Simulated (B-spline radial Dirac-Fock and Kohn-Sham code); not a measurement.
## Internal conversion coefficients of Sg at 100 keV

Z = 106 (seaborgium), transition energy 100 keV. Level of theory: a Dirac-Hartree-Slater potential of the neutral atom with a Latter tail (no hole, which puts coefficients of high multipoles low close above an edge), finite nucleus with surface currents; a radial atomic solver. The K shell is not open to conversion at this energy. Subshells that would emit electrons below 1 keV are left out.

| subshell | electron energy (keV) | E2 | E3 | M1 | M2 | M4 |
| --- | --- | --- | --- | --- | --- | --- |
| L1 | 67.11 | 1.44 | 23.6 | 13.1 | 146 | 6100 |
| L2 | 68.00 | 20.7 | 460 | 2.14 | 15.8 | 851 |
| L3 | 76.04 | 10.8 | 193 | 0.0370 | 40.7 | 39900 |
| M1 | 91.30 | 0.495 | 10.1 | 3.24 | 42.3 | 3230 |
| M2 | 91.74 | 5.93 | 158 | 0.598 | 5.32 | 471 |
| M3 | 93.66 | 3.30 | 63.7 | 0.0105 | 12.8 | 17000 |
| M4 | 94.36 | 0.0599 | 4.09 | 0.000948 | 0.272 | 362 |
| M5 | 94.71 | 0.0215 | 6.75 | 0.000455 | 0.00792 | 1690 |
| total |  | 46.6 | 1020 | 20.7 | 288 | 79600 |

Task: For a pure M2 transition, what fraction of decays emits a photon?

Result: 1/(1 + α) = 0.00346 with the total α = 288; the total includes the outer subshells that are not listed.

Values without a named source are computed, but for edge energies of neutral atoms, which are taken from tables.
